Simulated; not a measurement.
Computed with an electronic-structure code on PBE0-D4/def2-TZVP structures; ΔE is electronic, products minus reactants. CBS: MP2 limit from def2 TZ/QZ plus the TZ coupled-cluster correction, frozen cores. This one scheme is used for every species. DFT in def2-TZVPP.

`C[Si]([SiH3])(Cl)Cl` → `C[SiH](Cl)Cl` + `[SiH2]`  (silylene loss)

| level | ΔE (kJ/mol) |
| --- | --- |
| BLYP-D4 | 228.2 |
| B97M-V | 234.7 |
| PBE0-D4 | 256.2 |
| PBE-QIDH | 252.5 |
| PBE | 241.6 |
| PBE0 | 246.6 |
| r2SCANh | 256.0 |
| CCSD/def2-SVP | 213.1 |

Problem. What does CCSD(T)/CBS give? (Estimate.)

Solution. The calculation gave: +235.5 kJ/mol. The listed levels differ from it by -7.3, -0.8, 20.7, 17.0, 6.1, 11.1, 20.5, -22.4 kJ/mol.

Largest T1 diagnostic among the species: 0.014.

Leaving LDA and LC-ωPBE aside and taking each functional with its dispersion term where it has one, the values, not all of them listed here, spread over 31.7 kJ/mol, from ωB97M-V to r2SCAN-D4. LDA lies +32.6 kJ/mol from PBE without D4. From PBE to PBE0 (25 % exact exchange), in def2-TZVPP and without D4, ΔE moves by +5.0 kJ/mol. In def2-TZVPP, CCSD(T) changes the Hartree–Fock value by +22.9 kJ/mol (the triples alone add +6.3 kJ/mol) and MP2 changes it by +38.8 kJ/mol.

CCSD(T)/CBS has its own doubt, a few kJ/mol and more with outer-core shells, so smaller differences from it don't rank the levels.

Wall times of runs on species here (3 to 11 atoms): BLYP-D4/def2-TZVPP single point (3 runs), 0.25 to 2.7 s each; r2SCAN-D4/def2-TZVPP single point (3 runs), 0.55 to 6.5 s each; wB97M-V/def2-TZVPP single point (3 runs), 0.85 to 16 s each; PBE0-D4/def2-TZVP vibrational analysis (3 runs), 0.9 s to 3.2 min each. They ran on 2 to 4 threads (processor not recorded). The program was a development build.
